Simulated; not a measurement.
Lv-, configuration [Rn] 5f14 6d10 7s2 7p5.

Method: scalar-relativistic Kohn-Sham, PBEsol, spin-polarised, spherical densities, finite nucleus; open shells are filled with parallel spins first (spin-orbit coupling, left out, can overturn this in heavy ions); Fermi nuclear charge, rms radius 6.12 fm (estimated from 0.836 A^(1/3) + 0.57 fm); hard spherical wall at 12 bohr; computed with a radial shooting solver on a logarithmic mesh with Libxc functionals.

Energy parts (hartree):
total: -51633.8518
kinetic: 70685.4593
electron-nucleus: -139733.7201
Hartree: 18134.3166
exchange-correlation: -719.9075

Orbitals (lengths in bohr, moments of r in powers of bohr; r(max) is where P^2 peaks; r(90%) holds 90 % of the orbital's charge):
orbital,occ.,eigenvalue (hartree),<r>,r(max),r(90%),<r^2>
1s up,1,-7788.051,0.009135,0.004749,0.0176,0.0001234
1s down,1,-7788.050,0.009135,0.004749,0.0176,0.0001234
2s up,1,-1614.870,0.03843,0.03187,0.0611,0.001785
2s down,1,-1614.870,0.03843,0.03187,0.0611,0.001785
2p up,3,-1179.853,0.03966,0.03033,0.0654,0.001944
2p down,3,-1179.853,0.03966,0.03033,0.0654,0.001944
3s up,1,-436.7454,0.1009,0.09306,0.149,0.01172
3s down,1,-436.7452,0.1009,0.09306,0.149,0.01172
3p up,3,-321.3099,0.1118,0.1030,0.168,0.01456
3p down,3,-321.3097,0.1118,0.1030,0.168,0.01456
3d up,5,-256.4674,0.1037,0.08573,0.160,0.01255
3d down,5,-256.4673,0.1037,0.08573,0.160,0.01255
4s up,1,-127.1469,0.2151,0.2067,0.308,0.05228
4s down,1,-127.1467,0.2151,0.2067,0.308,0.05228
4p up,3,-89.86306,0.2447,0.2348,0.352,0.06802
4p down,3,-89.86283,0.2447,0.2348,0.352,0.06802
4d up,5,-65.24484,0.2531,0.2379,0.372,0.07355
4d down,5,-65.24460,0.2531,0.2379,0.372,0.07355
4f up,7,-43.08701,0.2393,0.1997,0.363,0.06584
4f down,7,-43.08679,0.2393,0.1997,0.363,0.06584
5s up,1,-34.25728,0.4216,0.4099,0.592,0.1988
5s down,1,-34.25687,0.4216,0.4099,0.592,0.1988
5p up,3,-21.71550,0.4928,0.4750,0.696,0.2724
5p down,3,-21.71511,0.4928,0.4750,0.696,0.2724
5d up,5,-12.61542,0.5530,0.5212,0.794,0.3459
5d down,5,-12.61494,0.5530,0.5212,0.794,0.3459
6s up,1,-6.78391,0.8410,0.7996,1.18,0.7869
6s down,1,-6.78286,0.8411,0.7996,1.18,0.7869
5f up,7,-4.38406,0.6401,0.5660,0.955,0.4731
5f down,7,-4.38341,0.6400,0.5660,0.955,0.4731
6p up,3,-3.23112,1.050,0.9733,1.49,1.231
6p down,3,-3.23018,1.050,0.9734,1.49,1.230
6d up,5,-0.73293,1.409,1.215,2.07,2.263
6d down,5,-0.72942,1.405,1.214,2.06,2.249
7s up,1,-0.56023,1.972,1.741,2.84,4.370
7s down,1,-0.54905,1.964,1.736,2.83,4.333
7p up,3,0.01197,3.325,2.565,5.16,13.01
7p down,2,0.02838,3.388,2.560,5.33,13.62
7d up,0,0.17734,7.279,7.683,9.70,56.55
7d down,0,0.18177,7.384,7.798,9.75,57.99
6f up,0,0.23791,8.050,8.463,10.1,67.49
6f down,0,0.24087,8.097,8.502,10.1,68.19

The highest occupied level is 7p down at 0.772 eV. The spin density at the nucleus is -54.18 e/bohr^3 (1s -1.71, 2s 0.78, 3s 0.43, 4s 0.07, 5s 0.32, 6s 0.41, 7s -54.48).

The calculation behind this took 0.49 s (wall time) on one thread (processor not recorded).
